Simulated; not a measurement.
Neutral fermium, configuration [Rn] 5f12 7s2.

Calculated with a radial shooting solver on a logarithmic mesh with Libxc functionals: scalar-relativistic Kohn-Sham, SOGGA, spin-polarised, spherical densities, point nucleus; open shells are filled with parallel spins first (spin-orbit coupling, left out, can overturn this in heavy ions).

Energy parts (eV):
total: -944909.88
kinetic: 1161216.08
electron-nucleus: -2438769.00
Hartree: 347396.45
exchange-correlation: -14753.41

Orbitals (lengths in bohr, moments of r in powers of bohr):
| orbital | occ. | eigenvalue (eV) | <r^4> |
|---|---|---|---|
| 1s up | 1 | -142948.5 | 1.228e-07 |
| 1s down | 1 | -142948.5 | 1.228e-07 |
| 2s up | 1 | -27620.10 | 0.00001611 |
| 2s down | 1 | -27620.09 | 0.00001611 |
| 2p up | 3 | -22140.46 | 0.00001625 |
| 2p down | 3 | -22140.44 | 0.00001625 |
| 3s up | 1 | -7152.186 | 0.0005676 |
| 3s down | 1 | -7151.907 | 0.0005675 |
| 3p up | 3 | -5662.013 | 0.0007313 |
| 3p down | 3 | -5661.716 | 0.0007313 |
| 3d up | 5 | -4545.626 | 0.0005721 |
| 3d down | 5 | -4545.388 | 0.0005721 |
| 4s up | 1 | -1905.991 | 0.01101 |
| 4s down | 1 | -1905.802 | 0.01101 |
| 4p up | 3 | -1421.728 | 0.01612 |
| 4p down | 3 | -1421.565 | 0.01612 |
| 4d up | 5 | -996.5139 | 0.01979 |
| 4d down | 5 | -996.3314 | 0.01978 |
| 4f up | 7 | -566.3771 | 0.02010 |
| 4f down | 7 | -566.1009 | 0.02008 |
| 5s up | 1 | -437.5241 | 0.1790 |
| 5s down | 1 | -436.6879 | 0.1786 |
| 5p up | 3 | -282.4081 | 0.3070 |
| 5p down | 3 | -281.3569 | 0.3063 |
| 5d up | 5 | -136.9142 | 0.5929 |
| 5d down | 5 | -135.7130 | 0.5925 |
| 5f up | 7 | -5.4443 | 6.245 |
| 5f down | 5 | -4.3221 | 7.208 |
| 6s up | 1 | -60.5603 | 4.413 |
| 6s down | 1 | -59.5242 | 4.476 |
| 6p up | 3 | -25.2223 | 13.19 |
| 6p down | 3 | -24.5104 | 13.61 |
| 6d up | 0 | -0.4804 | 1466 |
| 6d down | 0 | -0.3639 | 2021 |
| 7s up | 1 | -4.0115 | 453.1 |
| 7s down | 1 | -3.9301 | 472.2 |

The highest occupied level is 7s down at -3.930 eV. Summed over all electrons, <r^2> = 87.58 bohr^2, which gives a Langevin (diamagnetic) susceptibility term of -69.4 x 10^-6 cm^3/mol. Spin moment in Bohr magnetons: 2. The density falls to 0.001 e/bohr^3 at r = 5.01 bohr.

Run time: the calculation behind this took 0.53 s on one thread (processor not recorded).
